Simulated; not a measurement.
Results of a calculation; reference values are marked as such.
All-electron atom: At3+ in [Hg] 6p2 (the NIST ground configuration).

Level of theory: Dirac Kohn-Sham, PBE, spin-unpolarised, spherical densities, finite nucleus; open shells fill j = l - 1/2 first; Fermi nuclear charge, rms radius 5.5391 fm (a radial shooting solver on a logarithmic mesh with Libxc functionals).

Energy parts (hartree):
total: -22917.6218
kinetic: 27019.1990
electron-nucleus: -58191.3060
Hartree: 8669.1806
exchange-correlation: -414.6955

Orbitals (lengths in bohr, moments of r in powers of bohr):
orbital  occ.  eigenvalue (hartree)       <r^4>  small-component weight
1s1/2       2             -3516.936   2.957e-07                1.06e-01
2s1/2       2             -637.9131  0.00004170                2.46e-02
2p1/2       2             -613.8314  0.00002434                2.48e-02
2p3/2       4             -518.2938  0.00004102                2.15e-02
3s1/2       2             -156.4337    0.001496                8.34e-03
3p1/2       2             -145.4492    0.001286                8.30e-03
3p3/2       4             -123.9127    0.001886                7.36e-03
3d3/2       4             -105.9095    0.001222                7.25e-03
3d5/2       6             -101.3801    0.001368                7.00e-03
4s1/2       2             -37.65864     0.03197                2.92e-03
4p1/2       2             -32.82412     0.03331                2.82e-03
4p3/2       4             -27.44583     0.04773                2.46e-03
4d3/2       4             -19.58027     0.05335                2.26e-03
4d5/2       6             -18.57712     0.05923                2.17e-03
4f5/2       6              -8.32849     0.07879                1.81e-03
4f7/2       8              -8.08978     0.08323                1.78e-03
5s1/2       2              -7.89244      0.6929                8.35e-04
5p1/2       2              -6.16315      0.8951                7.47e-04
5p3/2       4              -5.06703       1.326                6.30e-04
5d3/2       4              -2.59997       3.005                4.45e-04
5d5/2       6              -2.45479       3.422                4.19e-04
6s1/2       2              -1.70564       21.34                1.70e-04
6p1/2       2              -1.27669       36.92                1.30e-04
6p3/2       0              -1.12441       54.15                1.08e-04

The highest occupied level is 6p1/2 at -34.741 eV. The density falls to 0.001 e/bohr^3 at r = 3.66 bohr. The electron density at the nucleus is 3.504e+06 e/bohr^3. For comparison, the ionisation energy in NIST's Atomic Spectra Database is 39.650 eV (semi-empirical). In exact Kohn-Sham theory the highest level is minus the ionisation energy, but local and semilocal functionals leave it too shallow, through self-interaction and a potential that decays too fast; potentials with the right tail come closer.

Beside tabulated values, note that spin-unpolarised runs miss the spin-polarisation part of the exchange energy of open shells.

Time and hardware: the run behind this needed 0.17 s on one thread (processor not recorded).
